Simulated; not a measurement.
Reactions of AlH₉Si₃, SMILES `[AlH2][SiH2][SiH2][SiH3]`.

Calculated with an electronic-structure code (gas phase, PBE0-D4/def2-TZVP geometries, no zero-point term in ΔE). CBS: MP2 limit from def2 TZ/QZ plus the TZ coupled-cluster correction, frozen cores. This one scheme is used for every species. Double bonds are as drawn, so ΔE can hold a change between cis and trans. Functionals use def2-TZVPP. B3LYP here is the variant with VWN-RPA as its local correlation; programs differ in this. def2 core potentials past Kr. For Te outer-core shells are correlated without core-valence functions, which leaves a few kJ/mol of doubt a bond. Each species was taken in one conformer, which may not be the lowest. Close contacts that the SMILES don't draw, and that count in the energies: H···Al 2.01 Å in `[AlH2][SiH2][SiH2][SiH3]`; S···B 2.18 Å in `[SiH3][SiH2]BC=S`.

```
                                                                                          reaction  r2SCAN-D4 (kcal/mol)  HF/CBS(def2) (kcal/mol)  B3LYP-D4 (kcal/mol)  MP2/CBS(def2) (kcal/mol)
             `[AlH2][SiH2][SiH2][SiH3]` + `O=C[SiH2]F` → `O=C[SiH2][SiH2][AlH2]` + `F[SiH2][SiH3]`                   5.4                     -0.6                  4.2                       6.1
                                 `[AlH2][SiH2][SiH2][SiH3]` + H₂ → `[AlH2][SiH3]` + `[SiH3][SiH3]`                   4.7                    -12.7                  1.2                       3.4
                     `[AlH2][SiH2][SiH2][SiH3]` + `CNBC=S` → `[SiH3][SiH2]BC=S` + `CN[SiH2][AlH2]`                  31.6                     32.0                 32.7                      31.5
                   `[AlH2][SiH2][SiH2][SiH3]` + `CCB(O)O` → `CCB(O)O[SiH3]` + `[AlH2][SiH2][SiH3]`                 -13.7                    -29.1                -17.3                     -17.7
                          `[AlH2][SiH2][SiH2][SiH3]` + H₂Te → `[SiH3][SiH2][TeH]` + `[AlH2][SiH3]`                  -5.8                    -16.3                 -8.2                     -11.1
                `[AlH2][SiH2][SiH2][SiH3]` + `C/C=C/N` → `C/C=C\[NH][AlH2]` + `[SiH3][SiH2][SiH3]`                 -18.2                    -27.2                -21.1                     -22.1
          `[AlH2][SiH2][SiH2][SiH3]` + `NC#C[SiH3]` → `[AlH2][NH]C#C[SiH3]` + `[SiH3][SiH2][SiH3]`                 -19.1                    -29.8                -22.0                     -23.0
                     `[AlH2][SiH2][SiH2][SiH3]` + `O[Si]O` → `O[Si]O[SiH3]` + `[AlH2][SiH2][SiH3]`                 -15.9                    -32.1                -19.7                     -19.8
                         `[AlH2][SiH2][SiH2][SiH3]` + SiH₄ → `[SiH3][SiH2][SiH2][SiH3]` + `[AlH3]`                   5.6                     -0.7                  3.4                       4.2
`[AlH2][SiH2][SiH2][SiH3]` + `[OH][Al]([OH])[F]` → `[OH][Al]([F])[O][SiH3]` + `[AlH2][SiH2][SiH3]`                 -18.5                    -35.9                -21.8                     -22.1
```

Q: Give the CCSD(T)/CBS values in the same order. (An estimate is asked.)

A: the program gave: 5.6, 2.3, 33.1, -16.4, -8.8, -20.0, -21.0, -18.6, 4.4, -21.2 kcal/mol.

Largest T1 diagnostic: 0.020, for `[SiH3][SiH2]BC=S`.

Wall-clock times of runs on species here (2 to 15 atoms): PBE0-D4/def2-TZVPP single point (27 runs), 0.05 to 22 s each on 2 to 4 threads, plus one NVIDIA H100 GPU for one of the runs; B3LYP-D4/def2-TZVPP single point (27 runs), 0.1 to 37 s each on 2 to 4 threads, plus one NVIDIA H100 GPU for one of the runs; r2SCAN-D4/def2-TZVPP single point (27 runs), 0.2 to 30 s each on 2 to 4 threads, plus one NVIDIA H100 GPU for one of the runs; PBE0-D4/def2-TZVP relaxation (27 runs), 0.15 s to 2.9 min each on 2 to 4 threads, plus one NVIDIA H100 GPU for one of the runs; CCSD(T)/def2-TZVPP single point (27 runs), 0.1 s to 10 min each on 2 to 4 threads, plus one NVIDIA H100 GPU for 2 of the runs; PBE0-D4/def2-TZVP vibrational analysis (21 runs), 0.15 s to 4.5 min each on 2 to 4 threads. They ran on various AMD EPYC, Arm Neoverse and Intel Xeon processors (where recorded). Some hosts and some GPUs were shared with other jobs. The program was a development build.
